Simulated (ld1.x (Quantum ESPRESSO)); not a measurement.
# Logarithmic derivatives: uranium, TM

uranium, norm-conserving Troullier–Martins (Kleinman–Bylander form), made with ld1.x (Quantum ESPRESSO) 7.5 (PBE, fully relativistic). Core [Xe] 4f14 5d10, reference 5f3 6s2 6p6 6d0 7s0 7p0 (charge +3). Waves: 6s (bound): rc 1.90 bohr; 6p (bound): rc 2.45 bohr; 6d (bound, empty): rc 3.05 bohr; 5f (bound): rc 1.40 bohr. Local part: all-electron potential smoothed inside 1.10 bohr (lloc = -1). Core correction: Bessel-smoothed model core, default radius (core density twice the valence density).

Open shells are filled in proportion to 2j + 1 (rel_dist='average').

The phase is arctan(r·u′/u) with u = r·R(r), unwrapped; energies in Ry, scanned from -7 to 5 Ry. A pole is an energy at which the radial function vanishes at the test radius. The pseudo phase is shifted by a multiple of π to meet the all-electron one at the reference energy, and phase errors are pseudo minus all-electron; the curves can meet again beyond the range given. Levels narrower than the energy grid can be missing from the lists of poles.

| channel | radius (bohr) | reference energy (Ry) | poles, all-electron | poles, pseudo | unbroken range about the reference energy with phases within 0.05 rad | phase error 1 Ry above the reference energy (rad) |
| --- | --- | --- | --- | --- | --- | --- |
| s | 3.31 | -5.16 | -5.13, 0.06 | -5.13, -0.50, 2.29 | below -2.2 | -0.000 |
| p1/2 | 3.31 | -3.84 | -3.78, 0.99 | -3.78, 0.76 | below -1.4 | -0.001 |
| p3/2 | 3.31 | -3.17 | -3.04, 1.76 | -3.04, 1.31 | below -1.1 | -0.003 |
| d3/2 | 3.31 | -1.67 | -1.14, 3.71 | -1.14, 3.49 | below 0.7 | -0.001 |
| d5/2 | 3.31 | -1.61 | -1.02, 3.92 | -5.31, -1.02, 3.58 | -5.3 to 0.7 | -0.001 |
| f5/2 | 3.31 | -1.91 | -1.86, 1.58 | -1.86, 1.58 | below 3.8 | +0.000 |
| f7/2 | 3.31 | -1.85 | -1.78, 1.63 | -1.78, 1.63 | the whole range | +0.000 |

An occupied level of the Bessel-basis test differs from the generator's by 0.04 Ry, so cutoffs and ghosts were not judged.

Phases in the f5/2 channel:

```
E (Ry)  all-electron  pseudo
 -7.00         1.447   1.447
 -6.48         1.441   1.441
 -5.96         1.435   1.435
 -5.44         1.427   1.427
 -4.92         1.417   1.417
 -4.40         1.406   1.406
 -3.88         1.391   1.391
 -3.36         1.370   1.370
 -2.84         1.339   1.339
 -2.32         1.267   1.267
 -1.80        -1.675  -1.675
 -1.28        -1.888  -1.888
 -0.76        -2.100  -2.099
 -0.24        -2.933  -2.929
  0.28        -4.245  -4.243
  0.80        -4.556  -4.555
  1.32        -4.673  -4.673
  1.84        -4.747  -4.746
  2.36        -4.812  -4.811
  2.88        -4.898  -4.895
  3.40        -5.077  -5.068
  3.92        -5.922  -5.854
  4.44        -7.376  -7.354
  4.96        -7.646  -7.639
```

Time and hardware: the run behind this took 4.4 s (wall time) on one thread (processor not recorded).
